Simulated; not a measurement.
Task: All-electron atom: Lr+ in [Rn] 5f14 7s2 (the NIST ground configuration). Method: Dirac Kohn-Sham, PBE, spin-unpolarised, spherical densities, finite nucleus; Fermi nuclear charge, rms radius 5.95 fm (estimated from 0.836 A^(1/3) + 0.57 fm); computed with a radial shooting solver on a logarithmic mesh with Libxc functionals. Some entries of the table are withheld. Estimate them.

| orbital | occ. | eigenvalue (Ry) | <r> (bohr) | <r^2> (bohr^2) |
|---|---|---|---|---|
| 1s1/2 | 2 | -11264.33 | 0.01143 | 0.0001871 |
| 2s1/2 | 2 | -2200.993 | 0.04704 | 0.002700 |
| 2p1/2 | 2 | -2135.027 | 0.03733 | 0.001800 |
| 2p3/2 | 4 | -1633.026 | 0.04918 | 0.002952 |
| 3s1/2 | 2 | -575.1669 | 0.1234 | 0.01760 |
| 3p1/2 | 2 | -543.9706 | 0.1149 | 0.01557 |
| 3p3/2 | 4 | -424.9470 | 0.1361 | 0.02157 |
| 3d3/2 | 4 | -375.9618 | 0.1165 | 0.01594 |
| 3d5/2 | 6 | -353.6533 | 0.1225 | 0.01750 |
| 4s1/2 | 2 | -156.1152 | 0.2656 | 0.07984 |
| 4p1/2 | 2 | -141.3655 | 0.2620 | 0.07835 |
| 4p3/2 | 4 | -108.6300 | 0.3018 | 0.1035 |
| 4d3/2 | 4 | -85.43784 | 0.2947 | (1) |
| 4d5/2 | 6 | -79.73375 | 0.3059 | (2) |
| 4f5/2 | 6 | -49.17597 | 0.2873 | 0.09570 |
| 4f7/2 | 8 | -47.56380 | 0.2926 | 0.09912 |
| 5s1/2 | 2 | -36.92159 | 0.5361 | 0.3217 |
| 5p1/2 | 2 | -30.69202 | 0.5500 | 0.3401 |
| 5p3/2 | 4 | -22.00064 | 0.6330 | 0.4500 |
| 5d3/2 | 4 | -12.90070 | 0.6869 | (3) |
| 5d5/2 | 6 | -11.62878 | 0.7147 | (4) |
| 6s1/2 | 2 | -5.74046 | 1.176 | 1.547 |
| 6p1/2 | 2 | -3.83835 | 1.301 | 1.907 |
| 6p3/2 | 4 | -2.48131 | 1.583 | 2.832 |
| 5f5/2 | 6 | -1.53942 | 0.9751 | 1.157 |
| 5f7/2 | 8 | -1.34433 | 1.010 | 1.249 |
| 7s1/2 | 2 | -0.84100 | 3.186 | 11.40 |

Result: 
(1) 4d3/2 <r^2> (bohr^2): 0.1000
(2) 4d5/2 <r^2> (bohr^2): 0.1075
(3) 5d3/2 <r^2> (bohr^2): 0.5360
(4) 5d5/2 <r^2> (bohr^2): 0.5804

Timing: the run behind this took 0.22 s of wall time on one thread (processor not recorded).
